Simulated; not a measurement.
`[CH3][V](=[O])([OH])[F]` + NH₃ → `[CH3][V]([NH2])(=[O])[F]` + H₂O at 298.15 K and 1 bar (ligand exchange at a V–O bond).

Calculated with an electronic-structure code (gas phase, PBE0-D4/def2-TZVP geometries, no zero-point term in ΔE). CCSD(T)/CBS adds triple-zeta CCSD(T) − MP2 to the extrapolated MP2 energy (def2 sets, frozen cores). This one scheme is used for every species. For V outer-core shells are correlated without core-valence functions, which leaves a few kJ/mol of doubt a bond. Scalar relativity is left out up to krypton. One conformer a species, not always the lowest.

```tsv
species	CCSD(T)/CBS energy (Eh)	H − E (kJ/mol)	S (J/(mol·K))
`[CH3][V](=[O])([OH])[F]`	-1234.17043	165.4	344.5
NH₃	-56.50880	100.5	192.4
`[CH3][V]([NH2])(=[O])[F]`	-1214.29324	198.4	347.2
H₂O	-76.37941	66.4	188.7
```

H − E and S are ideal-gas, rigid-rotor, harmonic terms from PBE0-D4/def2-TZVP, for one conformer and one mirror image of each species. 1 Eh = 2625.50 kJ/mol, R = 8.31446 J/(mol·K).

**Question.** By hand: ΔE, ΔH, ΔS and ΔG.

**Answer.** ΔE = (-1214.29324) + (-76.37941) − (-1234.17043) − (-56.50880) = 0.00658 Eh = 17.3 kJ/mol. Δ(H − E) = 198.4 + 66.4 − 165.4 − 100.5 = -1.1, so ΔH = 16.2 kJ/mol. ΔS = 347.2 + 188.7 − 344.5 − 192.4 = -1.0 J/(mol·K). ΔG = 16.2 − 298.15 × (-1.0)/1000 = 16.5 kJ/mol.

**Question.** By hand: the equilibrium constant, and the temperature at which ΔG would vanish if ΔH and ΔS stayed fixed.

**Answer.** log₁₀ K = −ΔG/(RT ln 10) = -2.9. ΔH and −TΔS have one sign here, so there is no such temperature.

The number of gas molecules stays the same, so ΔS is small and ΔH decides. A doubt of 5 kJ/mol in ΔE shifts log₁₀ K by 0.9 here. Other conformers and mirror images would add mixing entropy, several J/(mol·K) or more a flexible species. These are equilibria of isolated gas molecules and say nothing of rates. Largest T1 diagnostic: 0.032 (customary marks: 0.02 for closed shells, 0.045 for open ones).

ΔS is within the doubt of such terms, so its sign, and with it that verdict, could turn.

Wall times of runs on species here (3 to 10 atoms): PBE0-D4/def2-TZVP relaxation (4 runs), 0.8 to 47 s each; PBE0-D4/def2-TZVP vibrational analysis (4 runs), 0.8 s to 3.3 min each. They ran on 2 to 4 threads of AMD EPYC 7R13 or Arm Neoverse V1 (where recorded). Some hosts were shared, so the times are rough. The program was a development build.
